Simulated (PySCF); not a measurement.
**Simulated characterisation data**

Non-relativistic, averaged over atoms made equivalent by symmetry, fast rotation or ring inversion, one computed conformer, isolated molecule. PBE0/pcSseg-1 with gauge-including orbitals; GFN2-xTB geometry; PySCF 2.14.

Referencing at the same level of theory: TMS for 1H (σref 31.72), 13C (σref 186.93). Splittings of carbon signals by F and P are missing where no couplings were computed. Where no couplings were computed, multiplicities follow the n + 1 count of equivalent neighbours, and m marks all less simple cases (inequivalent or close neighbours, rings, F or P nearby). Shifts are as computed. Against solution values, carbons near 30 ppm lie about +3 ppm off and those near 130 ppm about +5 ppm (rms about the fit 2.1 ppm; single classes can miss by 10 ppm). Of 1328 compounds with measured shifts, 309 miss one by over three times the rms of a fit or turn the order of signals round; such compounds aren't used in these exercises. Signals without a measured value on file couldn't be tested in this way; 1H shifts scatter by 0.2 ppm about their fit, and single ones miss by 0.5 ppm. OH and NH positions are gas-phase values without hydrogen bonding to other molecules.

Compound 1 (C₂H₃F₅OSi). 1H NMR (500 MHz, computed): δ 4.99 (m, 2H), 2.06 (br s, 1H). 13C{1H} NMR (computed): δ 130.2 (C), 124.8 (C). Structure: SMILES FC(C([SiH2]O)(F)F)(F)F.

Compound 2 (C₅H₉NOSi). 1H NMR (500 MHz, computed): δ 6.11 (m, 1H), 5.17 (m, 1H), 4.75 (s, 3H), 3.25 (br s, 1H), 2.31 (s, 3H). 13C{1H} NMR (computed): δ 160.4 (C), 145.6 (C), 115.3 (CH), 85.6 (CH), 16.2 (CH3). Structure: SMILES Cc1ccc(N[SiH3])o1.

Compound 3 (C₅H₉NOSi). 1H NMR (500 MHz, computed): δ 6.18 (m, 1H), 6.16 (m, 1H), 5.40 (m, 1H), 5.12 (s, 3H), 3.57 (s, 3H). 13C{1H} NMR (computed): δ 147.4 (C), 115.7 (CH), 110.5 (CH), 89.4 (CH), 32.0 (CH3). Structure: `Cn1cccc1O[SiH3]`.

Time and hardware: 3 timed runs behind this (PBE0/pcSseg-1 NMR shielding; inputs of 12 to 17 atoms) took 20 to 53 s of wall time each, on one thread of various Arm Neoverse and Intel Xeon processors. The hosts were shared, so the times are rough.
